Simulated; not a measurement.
Am4+, configuration [Rn] 5f5 (the NIST ground configuration).

All-electron calculation, scalar-relativistic Kohn-Sham, PBEsol, spin-polarised, spherical densities, finite nucleus; open shells are filled with parallel spins first (spin-orbit coupling, left out, can overturn this in heavy ions); Fermi nuclear charge, rms radius 5.9048 fm. Program: a radial shooting solver on a logarithmic mesh with Libxc functionals.

Energy parts (Ry):
part                        energy
total                  -60712.2612
kinetic                 72282.3053
electron-nucleus      -154220.7524
Hartree                 22209.4117
exchange-correlation     -983.2258

Orbitals (lengths in bohr, moments of r in powers of bohr; r(max) is where P^2 peaks; r(90%) holds 90 % of the orbital's charge):
| orbital | occ. | eigenvalue (Ry) | <r^4> | r(90%) | <1/r> | r(max) |
|---|---|---|---|---|---|---|
| 1s up | 1 | -9217.067 | 1.651e-07 | 0.0242 | 129.9 | 0.007666 |
| 1s down | 1 | -9217.067 | 1.651e-07 | 0.0242 | 129.9 | 0.007666 |
| 2s up | 1 | -1747.659 | 0.00002224 | 0.0854 | 30.66 | 0.04597 |
| 2s down | 1 | -1747.658 | 0.00002224 | 0.0854 | 30.66 | 0.04597 |
| 2p up | 3 | -1437.024 | 0.00002090 | 0.0840 | 25.17 | 0.03962 |
| 2p down | 3 | -1437.022 | 0.00002090 | 0.0840 | 25.17 | 0.03962 |
| 3s up | 1 | -448.3010 | 0.0007829 | 0.207 | 11.27 | 0.1304 |
| 3s down | 1 | -448.2568 | 0.0007828 | 0.207 | 11.27 | 0.1304 |
| 3p up | 3 | -362.6951 | 0.0009556 | 0.218 | 9.736 | 0.1339 |
| 3p down | 3 | -362.6488 | 0.0009555 | 0.218 | 9.737 | 0.1339 |
| 3d up | 5 | -291.7610 | 0.0007408 | 0.206 | 8.999 | 0.1096 |
| 3d down | 5 | -291.7244 | 0.0007407 | 0.206 | 8.999 | 0.1096 |
| 4s up | 1 | -118.7433 | 0.01555 | 0.435 | 4.932 | 0.2897 |
| 4s down | 1 | -118.7133 | 0.01555 | 0.435 | 4.931 | 0.2897 |
| 4p up | 3 | -90.79434 | 0.02192 | 0.475 | 4.304 | 0.3111 |
| 4p down | 3 | -90.76832 | 0.02191 | 0.475 | 4.304 | 0.3111 |
| 4d up | 5 | -63.84862 | 0.02727 | 0.503 | 3.888 | 0.3138 |
| 4d down | 5 | -63.81985 | 0.02723 | 0.503 | 3.888 | 0.3139 |
| 4f up | 7 | -35.75602 | 0.02978 | 0.515 | 3.549 | 0.2707 |
| 4f down | 7 | -35.71207 | 0.02968 | 0.515 | 3.549 | 0.2707 |
| 5s up | 1 | -29.28405 | 0.2685 | 0.883 | 2.249 | 0.5969 |
| 5s down | 1 | -29.13988 | 0.2662 | 0.881 | 2.256 | 0.5961 |
| 5p up | 3 | -20.49253 | 0.4447 | 1.00 | 1.933 | 0.6646 |
| 5p down | 3 | -20.30648 | 0.4405 | 1.00 | 1.939 | 0.6634 |
| 5d up | 5 | -11.54015 | 0.8733 | 1.19 | 1.616 | 0.7465 |
| 5d down | 5 | -11.31626 | 0.8684 | 1.19 | 1.623 | 0.7443 |
| 5f up | 5 | -3.37972 | 4.958 | 1.84 | 1.110 | 0.9364 |
| 5f down | 0 | -3.15313 | 5.499 | 1.88 | 1.099 | 0.9347 |
| 6s up | 1 | -6.86707 | 5.724 | 1.90 | 0.9843 | 1.248 |
| 6s down | 1 | -6.65561 | 5.933 | 1.92 | 0.9749 | 1.253 |
| 6p up | 3 | -4.63374 | 12.34 | 2.31 | 0.7985 | 1.478 |
| 6p down | 3 | -4.47557 | 13.05 | 2.34 | 0.7857 | 1.490 |

The highest occupied level is 5f up at -45.983 eV. The density falls to 0.001 e/bohr^3 at r = 3.31 bohr. For comparison, the ionisation energy in NIST's Atomic Spectra Database is 50 eV (theoretical). In exact Kohn-Sham theory the highest level is minus the ionisation energy, but local and semilocal functionals leave it too shallow, through self-interaction and a potential that decays too fast; potentials with the right tail come closer.

Run time: the run behind this took 0.34 s of wall time on one thread (processor not recorded).
